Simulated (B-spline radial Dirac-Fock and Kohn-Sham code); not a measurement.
**Magnetic form factor of the 3d shell of Cm⁷⁵⁺**

System: curium as Cm⁷⁵⁺, configuration [Ar] 3d3.

Input file task.json (cfg lists n, l and occupation; rrms is the nuclear radius in fm):

```json
{"items": [{
  "Z": 96,
  "q": 75,
  "cfg": [[1, 0, 2], [2, 0, 2], [2, 1, 6], [3, 0, 2], [3, 1, 6], [3, 2, 3]],
  "A": 247,
  "rrms": 5.8153,
  "do": ["scatter"],
  "s": [0.0, 0.08, 0.1, 0.12, 0.15, 0.18, 0.22, 0.28, 0.34, 0.42, 0.52, 0.64, 0.79, 0.98, 1.21, 1.5, 1.85, 2.28, 2.81, 3.47, 4.29, 5.3, 6.54],
  "pz": [0, 0.1, 0.14, 0.2, 0.28, 0.39, 0.55, 0.77, 1.1, 1.5, 2.1, 3.0, 4.2, 5.9, 8.3, 12.0, 16.0, 23.0, 32.0, 46.0, 64.0],
  "hv_scatter": [5000, 10000, 17479.3, 20000, 30000, 50000, 100000, 500000]
}]}
```

Launch: `python xray_run.py task.json out`

These are calculated numbers from a radial B-spline solver; the model is relativistic Hartree-Fock (Dirac-Fock) wave functions, averaged over the configuration. ⟨j_K⟩ is the integral of the 3d radial density with the spherical Bessel function j_K(4πsr), s = sin θ/λ.

| s (Å⁻¹) | ⟨j0⟩ | ⟨j2⟩ | ⟨j4⟩ |
| --- | --- | --- | --- |
| 0 | 1.0000 | 0.0000 | 0.0000 |
| 0.08 | 0.9992 | 0.0003 | 0.0000 |
| 0.1 | 0.9987 | 0.0005 | 0.0000 |
| 0.12 | 0.9982 | 0.0007 | 0.0000 |
| 0.15 | 0.9972 | 0.0011 | 0.0000 |
| 0.18 | 0.9959 | 0.0016 | 0.0000 |
| 0.22 | 0.9939 | 0.0024 | 0.0000 |
| 0.28 | 0.9902 | 0.0039 | 0.0000 |
| 0.34 | 0.9855 | 0.0058 | 0.0000 |
| 0.42 | 0.9780 | 0.0088 | 0.0000 |
| 0.52 | 0.9664 | 0.0133 | 0.0001 |
| 0.64 | 0.9496 | 0.0199 | 0.0002 |
| 0.79 | 0.9242 | 0.0298 | 0.0004 |
| 0.98 | 0.8858 | 0.0445 | 0.0009 |
| 1.21 | 0.8312 | 0.0649 | 0.0019 |
| 1.5 | 0.7526 | 0.0930 | 0.0042 |

Radial moments of the shell: ⟨r²⟩ = 0.01713, ⟨r⁴⟩ = 0.0004893, ⟨r⁶⟩ = 2.099e-05 in powers of bohr.
